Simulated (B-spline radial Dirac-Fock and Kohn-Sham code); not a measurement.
## Successive ionisation energies of curium: Dirac-Fock against NIST

Method: relaxed Dirac-Fock hole states (ΔSCF) with Breit and QED corrections and a finite nucleus. Computed with a B-spline atomic structure program. Each value is the difference of the configuration-average energies of two neighbouring ions in their tabulated ground configurations. Correlation and solid-state effects are left out. NIST's values refer to the lowest levels; many for high charge states are themselves semi-empirical or theoretical. Where a p, d or f shell is open in either ion the computed value averages over both j values and all terms, while the table refers to the lowest levels; that difference holds spin-orbit splitting (largest in heavy or highly charged ions), term energies where several electrons share open shells, and correlation, and it can reach 10 % or more.

| ion | configuration | computed (eV) | NIST (eV) | kind | NIST − computed (eV) |
| --- | --- | --- | --- | --- | --- |
| Cm¹⁶⁺ | [Xe] 4f14 5d10 6s2 | 311.2 | 311 ± 3 | theoretical | -0.17 |
| Cm¹⁷⁺ | [Xe] 4f14 5d10 6s1 | 331.9 | 332 ± 3 | theoretical | +0.12 |
| Cm¹⁸⁺ | [Xe] 4f14 5d10 | 465.4 | 460 ± 3 | theoretical | -5.42 |
| Cm¹⁹⁺ | [Xe] 4f14 5d9 | 494.9 | 489 ± 4 | theoretical | -5.92 |
| Cm²⁰⁺ | [Xe] 4f14 5d8 | 524.9 | 518 ± 4 | theoretical | -6.86 |
| Cm²¹⁺ | [Xe] 4f14 5d7 | 555.2 | 550 ± 4 | theoretical | -5.21 |
| Cm²²⁺ | [Xe] 4f14 5d6 | 586.0 | 580 ± 4 | theoretical | -5.99 |
| Cm²³⁺ | [Xe] 4f14 5d5 | 617.2 | 611 ± 4 | theoretical | -6.18 |
| Cm²⁴⁺ | [Xe] 4f14 5d4 | 648.8 | 657 ± 4 | theoretical | +8.22 |

Task: Where in this range is the largest relative jump, and why?

Result: From Cm¹⁷⁺ (331.9 eV) to Cm¹⁸⁺ (465.4 eV), a factor of 1.40. The configuration goes from [Xe] 4f14 5d10 6s1 to [Xe] 4f14 5d10, so the next electron comes out of a deeper subshell.
